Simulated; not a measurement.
Isolated molecules relaxed with PBE0-D4/def2-TZVP; ΔE leaves out vibrations. CCSD(T)/CBS adds triple-zeta CCSD(T) − MP2 to the extrapolated MP2 energy (def2 sets, frozen cores). This one scheme is used for every species. Functionals use def2-TZVPP. B3LYP here is the variant with VWN-RPA as its local correlation; programs differ in this. Each species was taken in one conformer, which may not be the lowest.

Reaction (formal loss of a carbene): `FC(C=S)N[SiH3]` → `[SiH3]NC=S` + `[CH]F`

CCSD(T)/CBS gives +321.9 kJ/mol.

Question: Another level gave +298.5 kJ/mol. Which?
A. r2SCAN-D4/def2-TZVPP
B. ωB97M-V/def2-TZVPP
C. HF/def2-TZVPP
D. B3LYP/def2-TZVPP

Answer: D. B3LYP 298.5, HF/def2-TZVPP 268.4, ωB97M-V 317.8, r2SCAN-D4 330.1 kJ/mol.

Largest T1 diagnostic among the species: 0.018.

The D4 term adds +12.6 kJ/mol with B3LYP and +7.0 kJ/mol with PBE0; it sums over pairs of atoms, weighted by their polarisabilities, and B3LYP, whose exchange is more repulsive, gets the larger term. In def2-TZVPP, CCSD(T) changes the Hartree–Fock value by +49.6 kJ/mol (the triples alone add +2.6 kJ/mol) and MP2 changes it by +73.7 kJ/mol. From PBE to PBE0 (25 % exact exchange), in def2-TZVPP and without D4, ΔE moves by +11.2 kJ/mol.

CCSD(T)/CBS has its own doubt, a few kJ/mol and more with outer-core shells, so smaller differences from it don't rank the levels.

Wall-clock times of runs on species here (3 to 12 atoms): PBE0-D4/def2-TZVPP single point (3 runs), 0.71 to 3.5 s each on 2 threads, plus one NVIDIA H100 GPU for one of the runs; PBE0-D4/def2-TZVP vibrational analysis (2 runs), 5.5 s to 2.5 min each on 2 threads. They ran on AMD EPYC 7R13 or Arm Neoverse V2 (where recorded). Some hosts and some GPUs were shared, and the program was a development build.
